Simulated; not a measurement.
Fr+, 86 electrons, occupied as [Hg] 6p5 7s1 (not the ground configuration). All-electron calculation, Dirac Kohn-Sham, PBEsol, spin-unpolarised, spherical densities, point nucleus; open shells fill j = l - 1/2 first. Program: a radial shooting solver on a logarithmic mesh with Libxc functionals.

Radial electron density D(r) = 4 pi r^2 rho(r):

r (bohr)  D(r) (e/bohr)
0.001771          36.51
0.002439          53.24
0.003358          74.31
0.004625          97.73
0.006369          118.7
0.008842          130.5
0.01218           128.0
0.01677           117.7
0.02309           118.8
0.0318            143.2
0.04379           165.7
0.06031           150.6
0.08305           132.9
0.1144            155.2
0.1575            139.9
0.2169            94.95
0.2987            109.2
0.4114            86.58
0.5665            41.69
0.7801            30.83
1.074             18.44
1.491             8.696
2.054             4.669
2.828             1.765
3.895            0.5677
5.364            0.2073
7.387           0.03737
10.17          0.001894

D(r) has 4 maxima, at r = 0.00973, 0.0456, 0.127, 0.318 bohr, and minima at 0.0195, 0.0804, 0.228 bohr, inside which lie 2.05, 10.93, 30.10 electrons.

The calculation behind this took 0.16 s (wall time) on one thread (processor not recorded).
